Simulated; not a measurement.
Isoelectronic series with 60 electrons, all held in the configuration [Xe] 4f4 6s2, which need not be the ground one along the series. Method: Dirac Kohn-Sham, PBE, spin-unpolarised, spherical densities, point nucleus; open shells fill j = l - 1/2 first; computed with a radial shooting solver on a logarithmic mesh with Libxc functionals. Total energies (hartree) and mean radii <r> (bohr) (* marks an orbital that is empty in some or all of the ions):

ion    E (hartree)  4f7/2*   4f5/2   6s1/2
Nd      -9629.9089   1.151   1.124   4.441
Eu3+   -10849.3123  0.7896  0.7829   2.909
Dy6+   -12155.0848  0.6569  0.6519   2.306
Tm9+   -13548.9214  0.5732  0.5689   1.947
Hf12+  -15032.9996  0.5127  0.5087   1.698
Re15+  -16609.8704  0.4659  0.4620   1.511
Pt18+  -18282.4614  0.4281  0.4242   1.365
Tl21+  -20054.1138  0.3966  0.3928   1.245
Po24+  -21928.6412  0.3699  0.3661   1.145
Fr27+  -23910.4098  0.3469  0.3431   1.060
Th30+  -26004.4436  0.3268  0.3230  0.9869
Np33+  -28216.5625  0.3090  0.3052  0.9225
Cm36+  -30553.5632  0.2932  0.2893  0.8654
Es39+  -33023.4627  0.2790  0.2751  0.8143
No42+  -35635.8276  0.2662  0.2622  0.7681
Db45+  -38402.2350  0.2546  0.2505  0.7261
Hs48+  -41336.9287  0.2440  0.2398  0.6877
Rg51+  -44457.7897  0.2343  0.2300  0.6521
Fl54+  -47787.8216  0.2253  0.2210  0.6191
Ts57+  -51357.5381  0.2171  0.2126  0.5882

4f7/2 drops below 6s1/2 between Nd and Eu3+. 4f5/2 drops below 6s1/2 between Nd and Eu3+.

Cost: 20 timed runs behind this needed 0.15 to 0.19 s of wall time each (median 0.16 s), on one thread (processor not recorded).
